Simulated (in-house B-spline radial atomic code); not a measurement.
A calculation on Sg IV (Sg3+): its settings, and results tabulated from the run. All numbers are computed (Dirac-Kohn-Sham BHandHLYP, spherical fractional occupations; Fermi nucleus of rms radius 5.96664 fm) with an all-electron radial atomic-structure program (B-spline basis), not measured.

Command:
```bash
python run_scf.py task.json out
```
Settings (nuclear radius in fm, mass in u):
```
Z                106
configuration    [Rn] 5f14 6d3
hamiltonian      dirac
method           bhandhlyp
spin_polarised   False
nucleus          fermi
rms_radius       5.96664
atomic_mass      269.12849
speed_of_light   137.035999084
```

Output (hartree, bohr):
```
 radial grid: 77 intervals, B-splines of order 8, outer radius 51.8919 bohr

 iter        energy (Eh)    residual
    1      -40730.654667    3.04e+00
    2      -40735.823316    2.93e-01
    3      -40736.254982    1.05e-01
    4      -40736.298785    4.09e-02
    5      -40736.303195    9.70e-03
    6      -40736.303849    1.39e-03
    7      -40736.303862    3.79e-05
    8      -40736.303862    2.83e-05
    9      -40736.303862    2.62e-06
   10      -40736.303862    1.47e-07

 total energy                    -40736.30386
 kinetic                           54916.0858
 electron-nucleus                -109731.0631
 Hartree                           14699.2260
 exact exchange                     -302.8841
 exchange-correlation               -317.6685

 first-order corrections (not in the total)
   Gaunt                            71.4860
   retardation                      -7.3575
   frequency dependence             -1.9758
   self-energy                      65.1544
   Uehling                         -20.8215
   Wichmann-Kroll                    1.2692
   recoil                            0.0428

 orbital      occ     eigenvalue          <r>       <r^2>       <1/r>       <r^4>     <1/r^3>       r_max    small
 1s1/2      2.000     -6087.1833    0.0108788 0.000170441     162.567 8.82531e-08           -    0.006084  1.79e-01
 2s1/2      2.000     -1209.3941    0.0446955   0.0024454     42.6981 1.10088e-05           -     0.03844  4.35e-02
 2p1/2      2.000     -1173.5965    0.0352566  0.00161547     42.9266 5.94192e-06           -     0.02599  4.40e-02
 2p3/2      4.000      -880.5247    0.0475794  0.00276505     26.9083 1.51157e-05     59837.5     0.03693  3.45e-02
 3s1/2      2.000      -321.3140     0.117548   0.0159993     15.1803 0.000392745           -      0.1098  1.52e-02
 3p1/2      2.000      -304.4357     0.109301   0.0141097     15.1436 0.000322382           -      0.1005  1.53e-02
 3p3/2      4.000      -234.2009     0.131238   0.0200788     10.8871 0.000632867       15850      0.1218  1.25e-02
 3d3/2      4.000      -208.0533     0.112283   0.0148115      10.779  0.00038683     2853.03     0.09258  1.24e-02
 3d5/2      6.000      -195.2882     0.118433   0.0163509     10.0705 0.000462188     1992.98     0.09796  1.17e-02
 4s1/2      2.000       -90.3558     0.252772   0.0723404     6.48474  0.00748269           -      0.2431  5.81e-03
 4p1/2      2.000       -82.3009      0.24893    0.070764     6.38929   0.0073265           -      0.2378  5.73e-03
 4p3/2      4.000       -62.6426       0.2893   0.0951499     4.95436   0.0131117     4531.31      0.2771  4.68e-03
 4d3/2      4.000       -50.0704     0.281696   0.0914216     4.78091   0.0127378     789.849      0.2634  4.45e-03
 4d5/2      6.000       -46.7109     0.292925    0.098622     4.52944   0.0147562     533.793       0.274  4.22e-03
 5s1/2      2.000       -23.0720     0.508389    0.289216     2.95578    0.116524           -      0.4897  2.08e-03
 5p1/2      2.000       -19.5766     0.520257    0.304263      2.8469    0.131099           -      0.4968  1.98e-03
 5p3/2      4.000       -14.2426     0.602386    0.407447     2.29763    0.235475     1206.52      0.5724  1.57e-03
 4f5/2      6.000       -30.1675     0.273447   0.0865151     4.30045   0.0127566     141.776      0.2262  3.86e-03
 4f7/2      8.000       -29.2092     0.278729   0.0897342     4.20653   0.0136621     129.836      0.2307  3.76e-03
 5d3/2      4.000        -9.1120     0.648476    0.477308     2.08233    0.339108     184.655      0.5986  1.33e-03
 5d5/2      6.000        -8.3259     0.675307     0.51744     1.97917    0.399182     121.933      0.6216  1.24e-03
 6s1/2      2.000        -4.6465      1.08875     1.32387     1.26099     2.50155           -       1.005  5.49e-04
 6p1/2      2.000        -3.4647      1.18021     1.56284     1.14986     3.57102           -        1.07  4.67e-04
 6p3/2      4.000        -2.4829      1.42241     2.26922    0.912501     7.57995     199.573       1.272  3.19e-04
 5f5/2      6.000        -2.4268     0.846804    0.846764     1.54504     1.29962      21.049      0.6971  8.02e-04
 5f7/2      8.000        -2.2864     0.869823    0.894991     1.50199     1.46613     18.7633      0.7117  7.65e-04
 6d3/2      1.200        -1.0635      1.96185      4.4084    0.649263     31.5364     16.6945       1.626  1.60e-04
 6d5/2      1.800        -1.0047      2.07056     4.90177    0.610368     38.7297     10.3722        1.72  1.41e-04
```

Cost of the run: 5.5 s on 1 thread of x86-64 server CPU, on a shared host.

For the Dirac Hamiltonian the kinetic term is c α·p + (β - 1)c².

Caution: exact exchange at fractional occupations of open shells leaves self-interaction of up to several eV.
